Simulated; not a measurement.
Mulliken charges of C$_{2}$H$_{6}$AsB, SMILES `BC(=C)[AsH2]` from B3LYP/def2-TZVPP (PBE0-D4/def2-TZVP geometry).

```csv
atom,x (Å),y (Å),z (Å),charge (e)
B1,-1.025,0.395,-0.836,-0.089
C2,0.109,-0.219,0.006,-0.100
C3,0.445,-1.501,-0.196,-0.143
As4,1.121,0.760,1.376,0.093
H5,-1.576,-0.301,-1.643,0.017
H6,-1.368,1.533,-0.710,0.038
H7,-0.077,-2.098,-0.940,0.115
H8,1.237,-2.004,0.357,0.118
H9,1.321,2.016,0.537,-0.024
H10,-0.103,1.369,2.050,-0.024
```

**Question.** By hand: the dipole of these point charges (1 e Å = 4.8032 D).

**Answer.** Σ q r = (0.150, -0.234, 0.047) e Å, of length 0.282 e Å = 1.35 D.

**Question.** How does the dipole of the full density compare? (Best estimate.)

**Answer.** The calculation gave: (0.050, -0.201, -0.033) e Å, 1.01 D; the point charges give 1.34 times that, at 26° from its direction.

Point charges leave out the atoms' own dipoles, such as those of lone pairs, and Mulliken's split depends on the basis, so the two needn't agree.

B3LYP here is the variant with VWN-RPA as its local correlation; programs differ in this.

Wall-clock times of runs on this molecule (10 atoms): PBE0-D4/def2-TZVPP single point, 1.4 s; PBE0-D4/def2-TZVP relaxation, 10 s; PBE0-D4/def2-TZVP vibrational analysis, 69 s. They ran on 4 threads (processor not recorded). The program was a development build.
